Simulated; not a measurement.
The californium ion Cf2+ inside a hard spherical wall (all orbitals vanish at R), configuration held at [Rn] 5f10 and not refilled when levels cross. Calculated with a radial shooting solver on a logarithmic mesh with Libxc functionals: scalar-relativistic Kohn-Sham, LDA (Slater exchange, VWN5 correlation), spin-polarised, spherical densities, finite nucleus; open shells are filled with parallel spins first (spin-orbit coupling, left out, can overturn this in heavy ions); Fermi nuclear charge, rms radius 5.84 fm (estimated from 0.836 A^(1/3) + 0.57 fm). Eigenvalues in eV for spin up, with the zero of energy where the potential of the charges vanishes at infinity; a dash marks a level that is unbound or too diffuse for the functional's potential to be trusted. A positive occupied level is held by the wall or, in an anion where self-interaction has pushed it up, behind a barrier. The pressure on the wall is -dE/dV.

| R (bohr) | E (hartree) | kinetic (hartree) | e(5d) | e(6s) | e(6p) | e(5f) | e(7s, empty) | e(6d, empty) | pressure (GPa) |
|---|---|---|---|---|---|---|---|---|---|
| free | -32896.4906 | 39750.112 | -141.77 | -71.693 | -39.391 | -19.509 | -15.611 | -13.597 | 0 |
| 20 | -32896.4906 | 39750.112 | -141.77 | -71.693 | -39.391 | -19.509 | -15.611 | -13.597 | < 0.0001 |
| 12 | -32896.4906 | 39750.112 | -141.77 | -71.693 | -39.391 | -19.509 | -15.611 | -13.597 | < 0.0001 |
| 10 | -32896.4906 | 39750.112 | -141.77 | -71.693 | -39.391 | -19.509 | -15.611 | -13.597 | < 0.0001 |
| 8 | -32896.4905 | 39750.112 | -141.77 | -71.692 | -39.390 | -19.508 | -15.590 | -13.587 | 0.000860 |
| 6 | -32896.4898 | 39750.120 | -141.72 | -71.656 | -39.359 | -19.468 | -15.168 | -13.405 | 0.104 |
| 5 | -32896.4838 | 39750.176 | -141.50 | -71.477 | -39.202 | -19.269 | -13.797 | -12.799 | 1.43 |
| 3.5 | -32896.2537 | 39751.894 | -138.07 | -68.749 | -36.464 | -16.121 | -0.426 | -6.581 | 111 |
| 3 | -32895.6645 | 39755.580 | -133.01 | -64.743 | -31.878 | -11.414 | 16.928 | 1.696 | 543 |
| 2.5 | -32893.4814 | 39767.276 | -121.29 | -54.849 | -19.387 | -0.179 | 58.051 | 21.794 | 2980 |
| 2 | -32884.6154 | 39807.863 | -94.166 | -26.375 | 18.527 | 27.898 | 165.12 | 76.887 | 19900 |

Timing: 11 timed runs behind this needed 0.28 to 0.36 s of wall time each (median 0.34 s), on one thread (processor not recorded).
